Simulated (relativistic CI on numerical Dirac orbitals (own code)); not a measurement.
Electric-dipole transitions in Cm76+

Calculated at this level of theory: Dirac-Coulomb-Breit CI, orbitals from a KLI potential per configuration, model QED, unscaled Slater integrals (own radial code, finite nucleus).

Configuration list (outside the closed core [Ne]): 3s2 3p6 3d2, 3s2 3p5 3d3, 3s 3p6 3d3, 3s2 3p6 3d 4s, 3s2 3p6 3d 4p, 3s2 3p6 3d 4d, 3s2 3p5 3d2 4s, 3s2 3p6 3d 4f, 3s2 3p5 3d2 4p, 3s2 3p6 4s2, 3s2 3p5 3d2 4d, 3s 3p6 3d2 4s, 3s2 3p6 4s 4p, 3s2 3p6 3d 5s, 3s 3p6 3d2 4p, 3s2 3p6 3d 5p, 3s2 3p6 4p 4d, 3s2 3p6 3d 5d, 3s2 3p6 3d 5f, 3s2 3p6 3d 5g, 3s 3p6 3d 4s 4p, 3p6 3d4, 3p5 3d5, 3p5 3d4 4s, 3p6 3d3 4s, 3p5 3d3 4s2, 3s2 3p6 4s 4d, 3s2 3p5 4s2 4d, 3s2 3p6 4p2, 3s2 3p5 4s 4p2, 3s 3p6 3d 4s2, 3s 3p6 4s2 4p, 3s 3p6 4s2 4d. Double excitations out of closed p, d and f shells are left out; levels of such configurations are missing from the list, as are those of other unlisted configurations, and high levels can miss mixing partners. These lack a partner that the ground configuration has and come out too high: 3s2 3p5 3d2 4p, 3s2 3p5 3d2 4d.

| λ vac (Å) | Lower | Upper | A (s⁻¹) | E lower (10³ cm⁻¹) | E upper (10³ cm⁻¹) |
| --- | --- | --- | --- | --- | --- |
| 2.5635 | 3s2 3p6 3d2 3F_2 [1] | 3s2 3p6 3d 4f 3G°_3 [348] | 9.61e+14 | 0.0 | 39009.2 |
| 2.5701 | 3s2 3p6 3d2 3F_2 [1] | 3s2 3p6 3d 4f 3F°_2 [342] | 4.19e+14 | 0.0 | 38908.9 |
| 2.5774 | 3s2 3p6 3d2 3P_0 [2] | 3s2 3p6 3d 4f 3D°_1 [349] | 5.97e+14 | 286.9 | 39086.3 |
| 2.6838 | 3s2 3p6 3d2 3F_3 [3] | 3s2 3p6 3d 4f 3F°_3 [362] | 1.38e+14 | 2014.8 | 39275.2 |
| 2.6869 | 3s2 3p6 3d2 3F_3 [3] | 3s2 3p6 3d 4f 3G°_4 [357] | 5.16e+14 | 2014.8 | 39232.1 |
| 2.6883 | 3s2 3p6 3d2 3P_2 [4] | 3s2 3p6 3d 4f 3P°_2 [367] | 1.29e+14 | 2133.9 | 39331.7 |
| 2.6924 | 3s2 3p6 3d2 3P_2 [4] | 3s2 3p6 3d 4f 3F°_3 [362] | 4.65e+14 | 2133.9 | 39275.2 |
| 2.6931 | 3s2 3p6 3d2 3P_1 [6] | 3s2 3p6 3d 4f 3P°_2 [367] | 4.85e+14 | 2200.3 | 39331.7 |
| 2.6934 | 3s2 3p6 3d2 1G_4 [5] | 3s2 3p6 3d 4f 3H°_5 [364] | 5.11e+14 | 2169.9 | 39298.2 |
| 2.9644 | 3s2 3p6 3d2 1G_4 [5] | 3s2 3p5 3d2 4s 1G°_4 [217] | 9.18e+13 | 2169.9 | 35904.0 |
| 2.9736 | 3s2 3p6 3d2 3F_2 [1] | 3s2 3p5 3d2 4s 3G°_3 [172] | 1.18e+14 | 0.0 | 33629.8 |
| 2.9742 | 3s2 3p6 3d2 3F_3 [3] | 3s2 3p5 3d2 4s 3F°_3 [200] | 7.08e+13 | 2014.8 | 35637.0 |
| 2.9753 | 3s2 3p6 3d2 3F_2 [1] | 3s2 3p5 3d2 4s 3F°_2 [171] | 1.02e+14 | 0.0 | 33609.7 |
| 2.9768 | 3s2 3p6 3d2 3F_3 [3] | 3s2 3p5 3d2 4s 3G°_4 [199] | 9.42e+13 | 2014.8 | 35607.4 |
| 2.9818 | 3s2 3p6 3d2 1G_4 [5] | 3s2 3p5 3d2 4s 1H°_5 [207] | 8.77e+13 | 2169.9 | 35706.6 |
| 7.2703 | 3s2 3p6 3d2 3F_2 [1] | 3s2 3p5 3d3 3D°_1 [83] | 4.38e+13 | 0.0 | 13754.6 |
| 7.2973 | 3s2 3p6 3d2 3F_3 [3] | 3s2 3p5 3d3 1G°_4 [92] | 9.88e+12 | 2014.8 | 15718.4 |
| 7.3229 | 3s2 3p6 3d2 3F_3 [3] | 3s2 3p5 3d3 3F°_3 [91] | 1.73e+13 | 2014.8 | 15670.5 |
| 7.3317 | 3s2 3p6 3d2 3P_2 [4] | 3s2 3p5 3d3 3S°_1 [93] | 3.76e+13 | 2133.9 | 15773.3 |
| 7.3329 | 3s2 3p6 3d2 1G_4 [5] | 3s2 3p5 3d3 1F°_3 [95] | 3.38e+13 | 2169.9 | 15807.0 |
| 7.3595 | 3s2 3p6 3d2 3P_1 [6] | 3s2 3p5 3d3 3D°_2 [94] | 2.66e+13 | 2200.3 | 15788.1 |
| 7.3622 | 3s2 3p6 3d2 3F_3 [3] | 3s2 3p5 3d3 3D°_2 [90] | 3.32e+13 | 2014.8 | 15597.6 |
| 7.3809 | 3s2 3p6 3d2 1G_4 [5] | 3s2 3p5 3d3 1G°_4 [92] | 3.89e+13 | 2169.9 | 15718.4 |
| 7.3874 | 3s2 3p6 3d2 3P_2 [4] | 3s2 3p5 3d3 3F°_3 [91] | 1.91e+13 | 2133.9 | 15670.5 |
| 7.3893 | 3s2 3p6 3d2 3F_4 [11] | 3s2 3p5 3d3 3D°_3 [111] | 2.22e+13 | 4118.3 | 17651.3 |
| 7.4133 | 3s2 3p6 3d2 3F_4 [11] | 3s2 3p5 3d3 3G°_5 [110] | 2.88e+13 | 4118.3 | 17607.5 |
| 7.4133 | 3s2 3p6 3d2 3F_4 [11] | 3s2 3p5 3d3 3F°_4 [109] | 2.94e+13 | 4118.3 | 17607.5 |
| 7.5019 | 3s2 3p6 3d2 3F_2 [1] | 3s2 3p5 3d3 3F°_2 [82] | 2.43e+13 | 0.0 | 13329.9 |
| 7.7561 | 3s2 3p5 3d3 3I°_7 [40] | 3s 3p6 3d3 3H_6 [139] | 3.01e+13 | 7217.7 | 20110.8 |
| 7.7567 | 3s2 3p5 3d3 3H°_6 [18] | 3s 3p6 3d3 3G_5 [120] | 3.07e+13 | 5169.8 | 18062.0 |
| 7.7884 | 3s2 3p5 3d3 3G°_5 [20] | 3s 3p6 3d3 3G_4 [118] | 2.41e+13 | 5180.3 | 18019.9 |
| 7.7897 | 3s2 3p5 3d3 3F°_3 [10] | 3s 3p6 3d3 3D_2 [97] | 3.57e+13 | 3241.7 | 16079.2 |
| 7.7928 | 3s2 3p5 3d3 5G°_6 [38] | 3s 3p6 3d3 5F_5 [135] | 2.85e+13 | 7148.7 | 19981.1 |
| 7.8029 | 3s2 3p5 3d3 5G°_4 [15] | 3s 3p6 3d3 5F_3 [115] | 2.74e+13 | 5095.4 | 17911.2 |
| 17.324 | 3s2 3p6 3d2 3F_3 [3] | 3s2 3p5 3d3 3F°_3 [62] | 2.55e+12 | 2014.8 | 7787.1 |
| 17.389 | 3s2 3p6 3d2 1G_4 [5] | 3s2 3p5 3d3 1F°_3 [67] | 4.22e+12 | 2169.9 | 7920.8 |
| 17.396 | 3s2 3p6 3d2 3F_4 [11] | 3s2 3p5 3d3 3D°_3 [79] | 4.42e+12 | 4118.3 | 9866.6 |
| 17.449 | 3s2 3p6 3d2 3P_2 [4] | 3s2 3p5 3d3 3D°_2 [66] | 3.10e+12 | 2133.9 | 7864.9 |
| 17.493 | 3s2 3p6 3d2 3F_3 [3] | 3s2 3p5 3d3 3D°_2 [60] | 3.29e+12 | 2014.8 | 7731.3 |
| 17.589 | 3s2 3p6 3d2 3F_2 [1] | 3s2 3p5 3d3 3F°_2 [33] | 3.59e+12 | 0.0 | 5685.4 |
| 17.654 | 3s2 3p6 3d2 1G_4 [5] | 3s2 3p5 3d3 1G°_4 [65] | 4.25e+12 | 2169.9 | 7834.3 |
| 17.673 | 3s2 3p6 3d2 3F_2 [1] | 3s2 3p5 3d3 3D°_1 [32] | 3.55e+12 | 0.0 | 5658.5 |
| 17.675 | 3s2 3p6 3d2 3F_2 [1] | 3s2 3p5 3d3 3G°_3 [31] | 3.28e+12 | 0.0 | 5657.9 |
| 17.870 | 3s2 3p6 3d2 3F_4 [11] | 3s2 3p5 3d3 3F°_4 [77] | 3.72e+12 | 4118.3 | 9714.2 |
| 18.265 | 3s2 3p6 3d2 1G_4 [5] | 3s2 3p5 3d3 1H°_5 [58] | 1.46e+12 | 2169.9 | 7644.7 |

Terms are leading LS components. Brackets give the number of a level in order of energy, since labels repeat. The list gives strong lines, with weight on those to low levels, without lines whose two gauges differ by over a factor of 2.5, among the lowest 400 of 2033 levels, so that lines to higher ones, which can be the strongest, are missing. Levels whose partners in the same complex of configurations lie outside the list can be far off, and so can their lines. Rates are taken at the computed energies, electric ones in the length gauge.

At this charge energies of transitions that change n are usually good to better than 1 %, and those within a shell (Δn = 0) to a few per cent.

(1) From the table, what is the radiative lifetime of 3s2 3p6 3d 4f 3F°_3?

## Answers

(1) The listed rates from this level add up to about 6.03e+14 s⁻¹, 99 % of its decay; with all channels τ = 1.64e-15 s.

LS names give the leading component of a level, which can be under half, so a name can repeat, a term be missing and a line seem to break the LS rules.

Cost: the run behind this took 3.4 s on one thread of Intel Xeon Platinum 8375C (Ice Lake). The host was shared, so the time is rough.
